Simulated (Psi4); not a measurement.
Psi4 was given this input:
```
memory 2 GB

molecule {
0 2
C    -0.60350757   -0.82796458   -0.48881943
N     0.68981498   -0.87913391   -0.50636726
C     1.03177486    0.24989577    0.15562002
N     0.00120577    0.96304564    0.56190122
N    -1.06411527    0.25387661    0.13799864
H     2.04740336    0.53679080    0.33267363
H    -2.00534541    0.56710358    0.31179463
}

set {
  basis sto-3g
  reference uks
}

energy('m11')
print_variables()
```

Problem. Estimate the <S^2> that M11/STO-3G run with Psi4 1.11 returns for this input.

Solution. 0.759

Problem. Estimate the number of basis functions that M11/STO-3G returns for this input.

Solution. 27

Problem. Give the nuclear repulsion energy of this geometry, which depends on neither functional nor basis.

Solution. 157.9325 Eh

The <S^2> belongs to the state on which the SCF converged, which isn't shown to be the lowest.
